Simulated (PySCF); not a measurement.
Constitutional and geometric isomers with formula CH4S4. Isolated molecules, 0 K electronic values unless said otherwise. One relaxed conformer stands for each flexible species; it need not be the lowest. Strings in code marks are SMILES.

Method: ωB97X-D3(BJ)/def2-TZVP // PBE0-D3(BJ)/def2-TZVP (PySCF). Excitations are Tamm–Dancoff values on a coarser integration grid. The basis has no diffuse functions, so Rydberg states are missing or too high.

| species | S1 excitation (TDA) (eV) | HOMO (eV) | T1 excitation (TDA) (eV) | S1 oscillator strength |
|---|---|---|---|---|
| `S(SC)SS` | 4.90 | -9.23 | (withheld) | 0.023 |
| `SCSSS` | (withheld) | -9.31 | 4.22 | (withheld) |
| `SSC(S)S` | 4.84 | -9.08 | 4.26 | (withheld) |
| `SSCSS` | 5.10 | -9.52 | 4.39 | 0.008 |
| `SC(S)(S)S` | 4.83 | -9.37 | (withheld) | 0.002 |

Question: Fill in the missing entries.

Answer: 
- `S(SC)SS`, T1 excitation (TDA) (eV): 4.16
- `SCSSS`, S1 excitation (TDA) (eV): 4.93
- `SCSSS`, S1 oscillator strength: 0.002
- `SSC(S)S`, S1 oscillator strength: 0.003
- `SC(S)(S)S`, T1 excitation (TDA) (eV): 4.37
